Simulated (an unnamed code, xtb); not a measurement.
PBE against PBE0 for [Sn(OH)3]+ (SMILES [OH][Sn+]([OH])[OH]), multiplicity 1. Each level is taken at its own relaxed geometries (xtb for GFN2-xTB; the unnamed code for the rest; where no basis is named, def2-TZVP with def2 ECPs; correlated levels with the program's default frozen cores; DFT functionals carry a dispersion term only where D3 is named).

The structure compared is the lowest at PBE0 among those that both levels reach and that pass the checks made (modes over 15 cm⁻¹, clear bonding, no singlet with degenerate open orbitals and, where defined, T1 under 0.022 for singlets or 0.03 for open shells and <S²> within 0.1 of the pure value). Its geometry at PBE0:

```xyz
7

Sn     0.0707    -0.1113     0.1189
O      1.7768    -0.4481    -0.6197
H      1.9907    -0.0067    -1.4538
O     -0.2397    -1.0176     1.7396
H     -1.1066    -0.8662     2.1444
O     -1.3225     0.9908    -0.5483
H     -1.1693     1.4589    -1.3811
```
Charge +1, spin multiplicity 1.

```
quantity                               GFN2-xTB  PBE   PBE0    MP2
-------------------------------------  --------  ---  -----  -----
mean O–H bond (Å)                         0.974  [?]  0.968  0.975
mean O–Sn bond (Å)                        1.845  [?]  1.890  1.889
highest mode (cm⁻¹)                        3427  [?]   3812   3732
harmonic zero-point energy (kcal/mol)     21.84  [?]  25.14  24.82
```

**Question.** Estimate the withheld PBE values from the levels shown.

**Answer.** 
- mean O–H bond (Å), PBE: 0.981
- mean O–Sn bond (Å), PBE: 1.924
- highest mode (cm⁻¹), PBE: 3636
- harmonic zero-point energy (kcal/mol), PBE: 24.07

PBE − PBE0: mean O–H bond (Å) +0.013; mean O–Sn bond (Å) +0.034; highest mode (cm⁻¹) -176; harmonic zero-point energy (kcal/mol) -1.07.

The ab initio and DFT runs are restricted. MP2 started from a stationary point reached with PBE0/def2-TZVP with def2 ECPs. Only some starts were tried; other isomers or loose complexes may lie lower. Modes are matched by rank, not by symmetry. 

PBE0 is itself an approximate functional, so these are differences between two approximations. Differences are taken before rounding.
Bonds are judged by distance (1.2 times the sum of covalent radii, 1.32 for bridging hydrogen, 1.5 where pieces are held stiffly; atoms across a flat four-ring of two O, N, S or halogen bridges, and doubly bridged s-block atoms, are not joined).
